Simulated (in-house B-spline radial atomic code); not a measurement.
Orbital energies and mean radii along the 52-electron series, configuration 1s2 2s2 2p6 3s2 3p6 3d10 4s2 4p6 4d10 4f5/2(6). The effective charge is n√(-2ε), a non-relativistic measure. Computed with a B-spline radial code for spherical atoms: Dirac-Hartree-Fock, jj configuration that fills j = l - 1/2 first, finite nuclei.

| ion | Z | energy of 4f5/2 (Eh) | mean radius of 4f5/2 (bohr) | energy of 4p3/2 (Eh) | mean radius of 4p3/2 (bohr) | energy of 3d5/2 (Eh) | mean radius of 3d5/2 (bohr) | energy of 4p1/2 (Eh) | mean radius of 4p1/2 (bohr) | effective charge of 4f5/2 |
| --- | --- | --- | --- | --- | --- | --- | --- | --- | --- | --- |
| Er16+ | 68 | -13.476 | 0.5832 | -25.461 | 0.53348 | -66.649 | 0.2048 | -27.413 | 0.50723 | 20.766 |
| Tm17+ | 69 | ? | ? | ? | ? | ? | ? | ? | ? | ? |
| Yb18+ | 70 | -16.573 | 0.53982 | -29.411 | 0.50905 | -74.389 | 0.19716 | -31.688 | 0.48268 | 23.029 |
| Lu19+ | 71 | -18.223 | 0.52088 | -31.49 | 0.4976 | -78.432 | 0.19354 | -33.946 | 0.47116 | 24.148 |
| Hf20+ | 72 | ? | ? | ? | ? | ? | ? | ? | ? | ? |
| Ta21+ | 73 | -21.722 | 0.4873 | -35.856 | 0.47608 | -86.859 | 0.18668 | -38.703 | 0.4495 | 26.365 |
| W22+ | 74 | -23.571 | 0.47231 | -38.142 | 0.46597 | -91.243 | 0.18342 | -41.204 | 0.4393 | 27.464 |
| Re23+ | 75 | ? | ? | ? | ? | ? | ? | ? | ? | ? |
| Os24+ | 76 | -27.467 | 0.44526 | -42.919 | 0.44691 | -100.35 | 0.17723 | -46.451 | 0.42004 | 29.647 |
| Ir25+ | 77 | -29.513 | 0.433 | -45.41 | 0.43792 | -105.07 | 0.17429 | -49.199 | 0.41095 | 30.731 |
| Pt26+ | 78 | -31.624 | 0.42147 | -47.969 | 0.42927 | -109.91 | 0.17144 | -52.03 | 0.40218 | 31.811 |
| Au27+ | 79 | -33.8 | 0.4106 | -50.597 | 0.42094 | -114.85 | 0.16868 | -54.946 | 0.39372 | 32.888 |
| Hg28+ | 80 | -36.041 | 0.40033 | -53.292 | 0.41291 | -119.91 | 0.166 | -57.947 | 0.38556 | 33.96 |
| Tl29+ | 81 | -38.346 | 0.39061 | -56.056 | 0.40517 | -125.08 | 0.16341 | -61.035 | 0.37767 | 35.03 |
| Pb30+ | 82 | -40.716 | 0.38138 | -58.889 | 0.39769 | -130.37 | 0.16089 | -64.209 | 0.37004 | 36.096 |
| Bi31+ | 83 | -43.15 | 0.37262 | -61.789 | 0.39048 | -135.76 | 0.15845 | -67.472 | 0.36266 | 37.159 |
| Po32+ | 84 | -45.649 | 0.36427 | -64.758 | 0.3835 | -141.26 | 0.15608 | -70.824 | 0.35552 | 38.22 |

Q: Fill in the row of Tm17+.

A: energy of 4f5/2 (Eh): -14.99; mean radius of 4f5/2 (bohr): 0.5605; energy of 4p3/2 (Eh): -27.401; mean radius of 4p3/2 (bohr): 0.52101; energy of 3d5/2 (Eh): -70.461; mean radius of 3d5/2 (bohr): 0.20091; energy of 4p1/2 (Eh): -29.51; mean radius of 4p1/2 (bohr): 0.49469; effective charge of 4f5/2: 21.902.

Q: Fill in the row of Hf20+.

A: energy of 4f5/2 (Eh): -19.939; mean radius of 4f5/2 (bohr): 0.50344; energy of 4p3/2 (Eh): -33.639; mean radius of 4p3/2 (bohr): 0.48662; energy of 3d5/2 (Eh): -82.588; mean radius of 3d5/2 (bohr): 0.19005; energy of 4p1/2 (Eh): -36.284; mean radius of 4p1/2 (bohr): 0.46011; effective charge of 4f5/2: 25.26.

Q: Fill in the row of Re23+.

A: energy of 4f5/2 (Eh): -25.486; mean radius of 4f5/2 (bohr): 0.45833; energy of 4p3/2 (Eh): -40.496; mean radius of 4p3/2 (bohr): 0.45625; energy of 3d5/2 (Eh): -95.741; mean radius of 3d5/2 (bohr): 0.18027; energy of 4p1/2 (Eh): -43.786; mean radius of 4p1/2 (bohr): 0.42949; effective charge of 4f5/2: 28.558.

Q: How does the screening of 4f5/2 change?

A: Z less the effective charge goes from 47.23 at Z = 68 to 45.78 at Z = 84; as the effective charge is taken from the energy by the non-relativistic formula, relativistic binding enters this too.

Cost: 17 timed runs behind this needed 0.5 to 2.5 s of wall time each (median 0.75 s), on one thread (processor not recorded).
